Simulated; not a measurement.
Reaction (redistribution): `[F][Ge]([F])([Cl])[SeH]` + `[CH3][Sn]([F])([F])[F]` → `[CH3][Ge]([F])([F])[Cl]` + `[F][Sn]([F])([F])[SeH]`

Isolated molecules relaxed with PBE0-D4/def2-TZVP; ΔE leaves out vibrations. CCSD(T)/CBS adds triple-zeta CCSD(T) − MP2 to the extrapolated MP2 energy (def2 sets, frozen cores). DFT in def2-TZVPP. B3LYP here is the variant with VWN-RPA as its local correlation; programs differ in this. HSE06 is defined as in plane-wave codes. Elements past krypton have def2 core potentials. For Ge, Se, Sn outer-core shells are correlated without core-valence functions, which leaves a few kJ/mol of doubt a bond. Scalar relativity is left out up to krypton. One conformer a species, not always the lowest.

`[F][Ge]([F])([Cl])[SeH]`:

```xyz
6

F    -2.103   -0.053    0.014
Ge   -0.414    0.017   -0.266
F    -0.194    1.354   -1.318
Cl    0.167   -1.692   -1.366
Se    0.616    0.298    1.781
H     1.928    0.076    1.155
```

`[CH3][Sn]([F])([F])[F]`:

Cartesian coordinates in Å:
```
C -1.081 0.541 0.111
Sn 0.791 -0.396 -0.081
F 2.206 0.782 -0.545
F 1.398 -1.260 1.497
F 0.851 -1.750 -1.410
H -1.015 1.287 0.901
H -1.331 1.012 -0.838
H -1.820 -0.217 0.365
```

`[CH3][Ge]([F])([F])[Cl]`:

```xyz
8

C    -1.058   -0.169   -0.219
Ge    0.806    0.082    0.146
F     1.418   -1.156    1.170
F     1.750   -0.042   -1.285
Cl    1.302    1.933    1.052
H    -1.198   -1.141   -0.692
H    -1.617   -0.128    0.715
H    -1.403    0.620   -0.887
```

`[F][Sn]([F])([F])[SeH]`:

```xyz
6

F    -0.646    0.192    1.914
Sn   -0.250   -0.404    0.162
F    -0.012   -2.277    0.287
F    -1.882   -0.147   -0.762
Se    1.721    0.663   -0.880
H     1.070    1.973   -0.722
```

**Question.** Is it downhill or uphill in electronic energy at CCSD(T)/CBS, and by how much? (An estimate is asked.)

**Answer.** The calculation gave: Downhill: ΔE = -25.9 kJ/mol.

**Question.** What do these levels give: LDA (SPW92), revPBE-D4, B3LYP-D4, r2SCAN0-D4, HSE06-D4, BHLYP-D4, PBE-QIDH, HSE06, MP2/def2-SVP, CCSD(T)/def2-TZVPP, SCS-MP2/def2-QZVPP, MP2/CBS(def2)? (An estimate is asked.)

**Answer.** The calculation gave: LDA (SPW92) -22.6, revPBE-D4 -20.5, B3LYP-D4 -22.7, r2SCAN0-D4 -24.7, HSE06-D4 -22.9, BHLYP-D4 -24.8, PBE-QIDH -23.0, HSE06 -23.4, MP2/def2-SVP -27.7, CCSD(T)/def2-TZVPP -20.3, SCS-MP2/def2-QZVPP -24.0, MP2/CBS(def2) -25.3 kJ/mol.

Largest T1 diagnostic among the species: 0.014.

Leaving LDA and LC-ωPBE aside and taking each functional with its dispersion term where it has one, the values, not all of them listed here, spread over 5.0 kJ/mol, from B97M-V to revPBE-D4. In def2-TZVPP, CCSD(T) changes the Hartree–Fock value by +8.1 kJ/mol (the triples alone add +0.9 kJ/mol) and MP2 changes it by +8.7 kJ/mol.

Wall-clock times of runs on species here (6 to 8 atoms): revPBE-D4/def2-TZVPP single point (4 runs), 1.3 to 2.2 s each; PBE0-D4/def2-TZVPP single point (4 runs), 1.8 to 7.5 s each; HSE06-D4/def2-TZVPP single point (3 runs), 2 to 5.5 s each; B97M-V/def2-TZVPP single point (4 runs), 4.9 to 15 s each; MP2/def2-QZVPP single point (4 runs), 11 to 20 s each; CCSD(T)/def2-TZVPP single point (4 runs), 1.8 to 3.2 min each. They ran on 4 threads of Arm Neoverse V2 (where recorded). Some hosts were shared, and the program was a development build.
